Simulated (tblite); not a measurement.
Level: GFN2-xTB in tblite, geometry and Hessian alike; calculated harmonic values, unscaled, isolated species. Errors from tens to a few hundred cm⁻¹ against measured bands are possible. Modes of hydrogen on phosphorus can be 10 to 20 % off. One conformer each. Open shells enter through the occupations alone, without spin polarisation, and single modes of such species can be off by tens of per cent. Thermal functions are those of the rigid rotor and harmonic oscillator, without mixing of conformers.

**Question.** Order these by their ideal-gas entropy at 298.15 K and 1 bar, highest first (J/(mol K)).
A. `[C]#C[C@@H]1CC=NCC1` [radical]
B. `C[C@@H]1CP1`
C. `C#Cc1snnc1OC`
D. `C[CH]c1ccncc1` [radical]

**Answer.** C (389.6), D (364.9), A (361.0), B (295.9).

```
             SMILES  atoms  mass (u)  symmetry number  modes under 300 cm⁻¹  ZPE (kJ/mol)  S translation (J/(mol K))  S rotation  S vibration  S spin      S     Cp
       C#Cc1snnc1OC     13    140.00                1                     6         215.0                      170.5       122.9         96.3     0.0  389.6  139.3
      C[CH]c1ccncc1     16    106.07                1                     4         334.1                      167.0       116.8         75.3     5.8  364.9  125.9
[C]#C[C@@H]1CC=NCC1     16    106.07                1                     4         337.1                      167.0       115.9         72.3     5.8  361.0  123.7
        C[C@@H]1CP1     11     74.03                1                     2         235.7                      162.5       104.2         29.1     0.0  295.9   82.6
```

Entropies and Cp are for 298.15 K and 1 bar.

Cost: 4 timed runs behind this (GFN2-xTB harmonic vibrations; inputs of 11 to 16 atoms) took 0.15 to 0.48 s of wall time each, on one thread of Arm Neoverse V1 or Arm Neoverse V2. The hosts were shared with other jobs, which can slow a run.
